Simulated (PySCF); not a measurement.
Computed shifts of a molecule C4H5FO, PySCF with KT2/pcSseg-1, GIAO, gas phase, equivalent atoms averaged, in ppm (number of nuclei): ¹³C: 196.6 (1), 86.2 (1), 24.2 (2). ¹⁹F: -260.7 (1). ¹H: 10.69 (1), 1.70 (4). References: ¹⁷O against H2O (σ = 330.4 ppm); ¹³C against TMS (σ = 185.1 ppm); ¹⁹F against CFCl3 (σ = 127.1 ppm); ¹H against TMS (σ = 31.47 ppm), references at their B3LYP-D3(BJ)/def2-TZVP geometries, non-relativistic. Geometry: B3LYP-D3(BJ)/def2-SVP. The values are those of a single conformer.

Question: Which structure fits?
A. O=CC1(F)CC1
B. C#C[C@H](F)CO
C. C[C@H]1C=C(F)O1
D. C[C@@]1(F)C=CO1

Answer: A, O=CC1(F)CC1
